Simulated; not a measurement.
Program: an electronic-structure code.

The input (input.yaml):

```yaml
crystal:
  periodic: [false, false, false]
  atoms:
    - { symbol: Ge, position_ang: [0.0, 0.0, 0.0] }
    - { symbol: O, position_ang: [0.0, 0.0, 2.12] }
    - { symbol: H, position_ang: [-0.9095, -0.2814, 2.4571] }
    - { symbol: F, position_ang: [1.5842, 0.0, -0.5594] }
    - { symbol: F, position_ang: [-0.7913, 1.3709, -0.5594] }
    - { symbol: F, position_ang: [-0.7913, -1.3709, -0.5594] }
    - { symbol: H, position_ang: [0.9656, -1.4663, 0.5833] }
    - { symbol: H, position_ang: [0.7487, -1.1369, 1.5265] }
basis:
  gaussian: { orbitals: def2-SVP }
hamiltonian:
  xc: r2scan
  dispersion: d4
neb:
  order_check: false
  images: 9
  f_tol: 0.03
  max_iterations: 8
  final_atoms:
    - { symbol: Ge, position_ang: [0.0, 0.0, 0.0] }
    - { symbol: O, position_ang: [0.0, 0.0, 2.12] }
    - { symbol: H, position_ang: [-0.9095, -0.2814, 2.4571] }
    - { symbol: F, position_ang: [1.5842, 0.0, -0.5594] }
    - { symbol: F, position_ang: [-0.7913, 1.3709, -0.5594] }
    - { symbol: F, position_ang: [-0.7913, -1.3709, -0.5594] }
    - { symbol: H, position_ang: [0.9656, -1.4663, 0.5833] }
  initial_path: idpp
```

Run as:

```bash
$ dft run input.yaml --threads 4 --pin off --max-ram 5120MiB --backend cpu --events-out ev --progress --plain --runs-dir out
```

**Question.** What happens when this is run?

**Answer.** The program refused the input.

```
Error: invalid value for `neb.final_atoms`: lists 7 atoms but crystal.atoms has 8 — the final endpoint must contain the same atoms in the same order
```

Time and hardware: the r2SCAN-D4/def2-SVP path search behind this (8 atoms in its input) lasted 0.02 s of wall time on 4 threads of Intel Xeon Platinum 8488C (Sapphire Rapids). The host was shared with other jobs. The program was a development build.
